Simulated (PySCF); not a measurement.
**Finite-field polarisability of Cl+ (chlorine, charge +1)**

[Ne] 3s2 3p4, high-spin 3P determinant. Computed with PySCF 2.14 in ANO-RCC-VTZP, with the spin-free X2C one-electron Hamiltonian (Gaussian nucleus). Frozen: [Ne]. Energy changes in a uniform field (μhartree):

| axis | F (au) | HF | MP2 | CCSD | CCSD(T) |
| --- | --- | --- | --- | --- | --- |
| x | 0.005 | -100.396 | -99.405 | -98.870 | -98.810 |
| x | 0.01 | -401.606 | -397.647 | -395.501 | -395.264 |
| y | 0.0049 | -98.915 | -99.071 | -98.827 | -98.899 |
| y | 0.0098 | -395.709 | -396.339 | -395.362 | -395.649 |

By symmetry the remaining axis equals x.

(1) Derive α along x at CCSD(T) from the two fields.

(2) And the mean polarisability at each level?

The basis has no added diffuse functions, which lowers α.

Answers

(1) With ΔE = −αF²/2 − γF⁴/24, α = −(16 ΔE(F) − ΔE(2F))/(6F²) = 7.905 bohr³.

(2) The components xx, yy, zz at CCSD(T) are 7.905, 8.238, 7.905, the third axis being equal by symmetry to one of the two computed. Means: HF 8.101, MP2 8.052, CCSD 8.017, CCSD(T) 8.016 bohr³.
